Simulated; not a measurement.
Reaction (ligand exchange at the Si–C bond): `C[Si](F)(F)F` + HBr → `F[Si](F)(F)Br` + CH₄

Calculated with an electronic-structure code (gas phase, PBE0-D4/def2-TZVP geometries, no zero-point term in ΔE). CCSD(T)/CBS is the MP2 limit (def2-TZVPP, def2-QZVPP) plus CCSD(T) − MP2 in def2-TZVPP, frozen cores. This one scheme is used for every species. DFT in def2-TZVPP. HSE06 is defined as in plane-wave codes. For Br outer-core shells are correlated without core-valence functions, which leaves a few kJ/mol of doubt a bond. Scalar relativity is left out up to krypton.

Task: Is it downhill or uphill in electronic energy at CCSD(T)/CBS, and by how much? (An estimate is asked.)

Result: Computed: Downhill: ΔE = -71.9 kJ/mol.

Task: What do these levels give: r2SCAN0-D4, HSE06-D4, PBE-QIDH, revPBE, PBE0, HF/def2-SVP? (Best estimate.)

Result: Computed: r2SCAN0-D4 -72.6, HSE06-D4 -70.3, PBE-QIDH -71.7, revPBE -70.0, PBE0 -69.3, HF/def2-SVP -63.5 kJ/mol.

Largest T1 diagnostic among the species: 0.011.

Leaving LDA and LC-ωPBE aside and taking each functional with its dispersion term where it has one, the values, not all of them listed here, spread over 6.4 kJ/mol, from B97M-V to CAM-B3LYP-D4. LDA lies +6.0 kJ/mol from PBE without D4. At CCSD(T), def2-SVP lies +9.2 kJ/mol from the extrapolated value and def2-TZVPP +4.5 kJ/mol.

Wall times of runs on species here (2 to 8 atoms): LC-wPBE/def2-TZVPP single point, 0.55 s; B3LYP-D4/def2-TZVPP single point (4 runs), 0.4 to 6.5 s each; CCSD(T)/def2-QZVPP single point (2 runs), 4.8 to 6.5 s each; PBE0-D4/def2-TZVP vibrational analysis (4 runs), 1.7 s to 2.6 min each. They ran on 2 threads of AMD EPYC 7R13 (where recorded). Some hosts were shared with other jobs. The program was a development build.
